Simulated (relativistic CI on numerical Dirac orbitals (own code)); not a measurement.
# Energy levels of Ts89+

Computed by Dirac-Coulomb-Breit CI, KLI orbitals optimised for each configuration, model QED (radiative potential, 1s self-energy scaled to tabulated hydrogen-like ionisation energies up to Z = 110 and extrapolated), unscaled Slater integrals (own radial code, finite nucleus).

CI space (outside the closed core [Ne]): 3s2 3p6 3d10, 3s2 3p6 3d9 4s, 3s2 3p6 3d9 4p, 3s2 3p6 3d9 4d, 3s2 3p6 3d8 4s2, 3s2 3p5 3d10 4s, 3s2 3p6 3d9 4f, 3s2 3p6 3d8 4s 4p, 3s2 3p5 3d10 4p, 3s2 3p6 3d8 4s 4d, 3s2 3p6 3d8 4p2, 3s2 3p6 3d9 5s, 3s2 3p5 3d9 4s2, 3s2 3p5 3d10 4d, 3s2 3p6 3d9 5p, 3s2 3p6 3d8 4p 4d, 3s2 3p5 3d10 4f, 3s2 3p5 3d9 4s 4p, 3s2 3p6 3d9 5d, 3s2 3p6 3d9 5f, 3s2 3p6 3d9 5g, 3s 3p6 3d10 4s, 3s2 3p6 3d8 4d2, 3s2 3p5 3d9 4s 4d, 3s2 3p5 3d9 4p2, 3s2 3p4 3d10 4s2, 3s2 3p6 3d9 6s, 3s 3p6 3d9 4s2, 3s2 3p6 3d9 6p, 3s2 3p5 3d10 5s, 3s 3p6 3d10 4p, 3s2 3p5 3d9 4p 4d, 3s2 3p6 3d9 6d, 3s2 3p4 3d10 4s 4p, 3s2 3p5 3d10 5p, 3s2 3p5 3d9 4d2. Levels of other configurations are missing.

```csv
No.,Configuration,Term,J,E (eV),%,Next component (%),Lifetime (s),jj configuration (%)
41,3s2 3p6 3d9 4f,1D°,2,6585.33,53,30 3P°,1.30e-12,3d5/2^5 4f7/2 (100)
42,3s2 3p6 3d9 4d,3F,2,6591.41,67,29 1D,1.88e-14,3d3/2^3 3d5/2^6 4d3/2 (100)
43,3s2 3p6 3d9 4f,3F°,4,6594.05,65,32 1G°,1.47e-12,3d5/2^5 4f7/2 (100)
44,3s2 3p6 3d9 4f,3G°,5,6596.87,83,16 1H°,1.44e-12,3d5/2^5 4f7/2 (100)
45,3s2 3p6 3d9 4f,3D°,3,6598.47,47,45 1F°,1.42e-12,3d5/2^5 4f7/2 (100)
46,3s2 3p6 3d9 4f,1P°,1,6638.72,50,28 3D°,3.57e-16,3d5/2^5 4f7/2 (97)
47,3s2 3p6 3d9 4d,1S,0,6642.49,56,42 3P,1.76e-14,3d3/2^3 3d5/2^6 4d3/2 (96)
48,3s2 3p6 3d9 4d,3P,1,6798.32,51,30 3S,3.70e-13,3d3/2^3 3d5/2^6 4d5/2 (100)
49,3s2 3p6 3d9 4d,3G,4,6802.65,50,40 1G,3.76e-13,3d3/2^3 3d5/2^6 4d5/2 (100)
50,3s2 3p6 3d9 4d,3D,2,6807.09,50,25 3P,3.39e-13,3d3/2^3 3d5/2^6 4d5/2 (100)
51,3s2 3p6 3d9 4d,3F,3,6810.30,50,24 1F,3.60e-13,3d3/2^3 3d5/2^6 4d5/2 (100)
52,3s2 3p5 3d10 4p,3D,3,7009.88,100,,1.66e-14,3p3/2^3 4p3/2 (100)
53,3s2 3p5 3d10 4p,1P,1,7010.38,55,37 3S,1.70e-14,3p3/2^3 4p3/2 (100)
54,3s2 3p5 3d10 4p,3P,2,7020.03,67,33 1D,1.64e-14,3p3/2^3 4p3/2 (100)
55,3s2 3p5 3d10 4p,1S,0,7061.83,64,34 3P,1.62e-14,3p3/2^3 4p3/2 (98)
56,3s2 3p6 3d9 4f,3H°,4,7093.54,84,14 1G°,5.61e-13,3d3/2^3 3d5/2^6 4f5/2 (100)
57,3s2 3p6 3d9 4f,3F°,2,7099.30,53,36 1D°,5.52e-13,3d3/2^3 3d5/2^6 4f5/2 (100)
58,3s2 3p6 3d9 4f,3G°,3,7108.76,69,25 1F°,5.35e-13,3d3/2^3 3d5/2^6 4f5/2 (100)
59,3s2 3p6 3d9 4f,1P°,1,7135.73,49,35 3D°,3.38e-16,3d3/2^3 3d5/2^6 4f5/2 (99)
60,3s2 3p6 3d9 4f,3P°,2,7164.74,52,37 3D°,1.43e-12,3d3/2^3 3d5/2^6 4f7/2 (100)
61,3s2 3p6 3d9 4f,3H°,5,7169.72,47,40 1H°,1.48e-12,3d3/2^3 3d5/2^6 4f7/2 (100)
62,3s2 3p6 3d9 4f,3F°,3,7176.59,42,37 3D°,1.43e-12,3d3/2^3 3d5/2^6 4f7/2 (100)
63,3s2 3p6 3d9 4f,3G°,4,7178.87,46,27 1G°,1.44e-12,3d3/2^3 3d5/2^6 4f7/2 (100)
64,3s2 3p5 3d10 4d,3P°,0,7301.70,100,,1.60e-14,3p3/2^3 4d3/2 (100)
65,3s2 3p5 3d10 4d,3P°,1,7309.46,56,39 3D°,5.69e-15,3p3/2^3 4d3/2 (100)
66,3s2 3p5 3d10 4d,3F°,3,7309.51,53,40 1F°,1.50e-14,3p3/2^3 4d3/2 (100)
67,3s2 3p5 3d10 4d,3D°,2,7316.45,54,19 1D°,1.52e-14,3p3/2^3 4d3/2 (100)
68,3s2 3p5 3d10 4d,3F°,4,7529.10,100,,5.86e-14,3p3/2^3 4d5/2 (100)
69,3s2 3p5 3d10 4d,1P°,1,7533.26,61,28 3P°,9.25e-16,3p3/2^3 4d5/2 (100)
70,3s2 3p5 3d10 4d,1D°,2,7533.75,47,42 3P°,6.11e-14,3p3/2^3 4d5/2 (100)
```

Energies count from the lowest computed level; ° marks odd parity; lifetimes are radiative, by E1, M1, E2, M2 decay to levels of this space only. Filled j subshells are mostly left out of the jj labels.

The mean weight of the leading LS term, summed over parents, in these 30 levels is 61 %, and that of the leading jj configuration (from the same eigenvectors) 100 %, so jj coupling describes them better and the LS labels are nominal.

At this charge energies of transitions that change n are usually good to better than 1 %, and those within a shell (Δn = 0) to a few per cent.

LS names give the leading component of a level, which can be under half, so a name can repeat, a term be missing and a line seem to break the LS rules.

Cost: the calculation behind this took 5.1 s (wall time) on one thread (processor not recorded).
